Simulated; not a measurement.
Results of a calculation; reference values are marked as such.
Fractional charge and spin in the 7s shell of rutherfordium: the spin-up occupation runs from 0 to 1 and the spin-down occupation from 0 to 1; the fullest corner is Rf2+, [Rn] 5f14 7s(up 1, down 1). Code: a radial shooting solver on a logarithmic mesh with Libxc functionals. Model: scalar-relativistic Kohn-Sham, LDA (Slater exchange, Perdew-Wang correlation), spin-polarised, spherical densities, point nucleus. Energy (eV) above the fullest corner. The planes named below are the two flat planes that join the four corners, with an edge along up + down = one added electron.

down \ up,0,0.25,0.5,0.75,1
0,56.956,48.105,39.705,31.773,24.317
0.25,48.105,39.777,31.904,24.499,17.565
0.5,39.705,31.904,24.558,17.675,11.258
0.75,31.773,24.499,17.675,11.308,5.402
1,24.317,17.565,11.258,5.402,0.000

Corners above the fullest one (they belong to Rf3+ and the next ion): (up 1, down 0) 24.317 eV, (up 0, down 1) 24.317 eV, (up 0, down 0) 56.956 eV. With half an added electron in each spin the energy lies 0.241 eV from the planes (fractional-spin error, the static-correlation error of a stretched bond), and with half an added electron in spin up alone -0.932 eV (fractional-charge error). For a frontier s shell over closed shells the exact functional lies on the planes.

Timing: 15 timed runs behind this needed 0.38 to 0.4 s of wall time each (median 0.38 s), on one thread (processor not recorded).
